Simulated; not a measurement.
Task: Lr1.3+, configuration [Xe] 4f14 5d10 5f14 6s1.7 6p6 7s2 (fractional occupations, a model configuration). Method: Dirac Kohn-Sham, LDA (Slater exchange, Perdew-Wang correlation), spin-unpolarised, spherical densities, finite nucleus; Fermi nuclear charge, rms radius 5.95 fm (estimated from 0.836 A^(1/3) + 0.57 fm); computed with a radial shooting solver on a logarithmic mesh with Libxc functionals. Some entries of the table are withheld. Estimate them.

orbital,occ.,eigenvalue (hartree),<1/r> (bohr^-1)
1s1/2,2,-5628.351,152.4
2s1/2,2,-1099.956,39.68
2p1/2,2,-1067.300,39.85
2p3/2,4,-816.5627,26.01
3s1/2,2,-287.5552,14.20
3p1/2,2,-272.0571,14.16
3p3/2,4,-212.6128,10.47
3d3/2,4,-188.1506,10.38
3d5/2,6,-176.9993,9.734
4s1/2,2,-78.13738,6.089
4p1/2,2,-70.80707,(1)
4p3/2,4,-54.44868,(2)
4d3/2,4,-42.87945,4.560
4d5/2,6,-40.02844,4.332
4f5/2,6,-24.76823,4.103
4f7/2,8,-23.96218,4.017
5s1/2,2,-18.63481,2.786
5p1/2,2,-15.53044,(3)
5p3/2,4,-11.15732,(4)
5d3/2,4,-6.61621,1.967
5d5/2,6,-5.97650,1.872
6s1/2,1.7,-3.03740,1.158
6p1/2,2,-2.08380,1.036
6p3/2,4,-1.39133,0.8231
5f5/2,6,-0.93476,1.373
5f7/2,8,-0.83610,1.329
7s1/2,2,-0.52237,0.4124

Result: 
(1) 4p1/2 <1/r> (bohr^-1): 5.993
(2) 4p3/2 <1/r> (bohr^-1): 4.728
(3) 5p1/2 <1/r> (bohr^-1): 2.677
(4) 5p3/2 <1/r> (bohr^-1): 2.185

Timing: the run behind this took 0.26 s (wall time) on one thread (processor not recorded).
